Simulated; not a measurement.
Basis sets compared for W(CMe)(OMe)3 (C5H12O3W). Total charge 0; singlet. Geometry PBE-D4/def2-SVP. The program on 4 threads of Arm Neoverse N1 on a shared host; times are rough, and most runs start from earlier orbitals.

```xyz
21

C    -0.214   -0.210   -0.837
C    -0.574   -0.560   -2.229
C     0.026   -2.810    1.428
C    -2.347    1.922    0.853
C     2.819    1.374   -0.345
O     0.253   -1.459    1.752
O    -1.172    1.378    1.408
O     1.922    1.049    0.691
W     0.217    0.209    0.832
H     0.187   -1.222   -2.697
H    -1.549   -1.094   -2.280
H    -0.662    0.344   -2.871
H    -0.207   -2.937    0.347
H    -0.825   -3.207    2.025
H     0.928   -3.416    1.672
H    -2.499    1.580   -0.195
H    -2.291    3.034    0.861
H    -3.229    1.619    1.459
H     2.427    1.058   -1.338
H     3.798    0.875   -0.172
H     2.993    2.473   -0.365
```

In the def2 sets W takes a core potential; there is no spin–orbit coupling. The restricted singlet is unstable towards broken spin symmetry in Hartree–Fock (as tested in another run); at PBE-D4/def2-SVP, PBE-D4/def2-TZVP, PBE0-D4/def2-SVP, PBE0-D4/def2-TZVP this wasn't settled. No other spin state of charge 0 was run. Another isomer (singlet) lies 0.98 eV lower at PBE0-D4/def2-TZVP; other spin states weren't run for this one.

| level | functions | energy (Eh) | HOMO (eV) | LUMO (eV) | wall time |
| --- | --- | --- | --- | --- | --- |
| PBE-D4/def2-SVP | 204 | -489.8282 | -5.05 | -0.79 | 6 s |
| PBE0-D4/def2-SVP | 204 | -489.7835 | -6.28 | 0.03 | 9.5 s |

**Question.** Estimate the rows for PBE-D4/def2-TZVP (with forces), PBE0-D4/def2-TZVP.

**Answer.** 
```tsv
level	functions	energy (Eh)	HOMO (eV)	LUMO (eV)	wall time
PBE-D4/def2-TZVP (with forces)	360	-490.3251	-5.09	-0.90	13 s
PBE0-D4/def2-TZVP	360	-490.2769	-6.27	-0.03	20 s
```
